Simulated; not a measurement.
All-electron atom: neutral rhenium in [Xe] 4f14 5d4.75 6s2 7s0.25 (fractional occupations, a model configuration).

Calculated with a radial shooting solver on a logarithmic mesh with Libxc functionals: Dirac Kohn-Sham, LDA (Slater exchange, Perdew-Zunger correlation), spin-unpolarised, spherical densities, point nucleus; open shells are shared between the two j in proportion to 2j + 1.

Energy parts (eV):
| part | energy |
|---|---|
| total | -454649.67 |
| kinetic | 514147.41 |
| electron-nucleus | -1137652.72 |
| Hartree | 177647.59 |
| exchange-correlation | -8791.95 |

Orbitals (lengths in bohr, moments of r in powers of bohr; <r^-3> diverges for s and p1/2; r(90%) holds 90 % of the orbital's charge):
orbital  occ.  eigenvalue (eV)   <1/r>  <r^-3>  r(90%)      <r>
1s1/2       2        -71505.38   88.74       -  0.0329  0.01804
2s1/2       2        -12391.67   21.63       -   0.118  0.07562
2p1/2       2        -11859.86   21.60       -   0.104  0.06248
2p3/2       4        -10421.58   18.04   17090   0.115  0.07056
3s1/2       2        -2869.579   7.938       -   0.290   0.1971
3p1/2       2        -2631.901   7.855       -   0.282   0.1871
3p3/2       4        -2319.635   6.932    3886   0.302   0.2020
3d3/2       4        -1919.465   6.829   673.9   0.275   0.1765
3d5/2       6        -1851.632   6.613   570.4   0.281   0.1811
4s1/2       2        -599.5431   3.344       -   0.633   0.4407
4p1/2       2        -500.4480   3.235       -   0.648   0.4451
4p3/2       4        -427.3542   2.911   909.7   0.696   0.4788
4d3/2       4        -264.4533   2.699   138.9   0.740   0.4936
4d5/2       6        -250.9489   2.623   115.0   0.757   0.5051
5s1/2       2         -87.0630   1.310       -    1.49    1.035
5p1/2       2         -56.9676   1.180       -    1.65    1.135
5p3/2       4         -45.8444   1.065   135.7    1.81    1.238
4f5/2       6         -45.6562   2.181   21.60   0.947   0.5760
4f7/2       8         -43.1401   2.149   20.57   0.963   0.5848
5d3/2     1.9          -7.6458  0.7174   9.839    2.92    1.845
6s1/2       2          -7.2950  0.4264       -    4.42    2.984
5d5/2    2.85          -6.7277  0.6871   7.769    3.07    1.926
7s1/2    0.25          -0.7295  0.1132       -    15.9    10.81

The highest occupied level is 7s1/2 at -0.729 eV. The density falls to 0.001 e/bohr^3 at r = 4.61 bohr. Summed over all electrons, <r^2> = 97.71 bohr^2, which gives a Langevin (diamagnetic) susceptibility term of -77.4 x 10^-6 cm^3/mol.

The run behind this took 0.2 s (wall time) on one thread of Intel Xeon Platinum 8375C. The host was shared with other jobs.
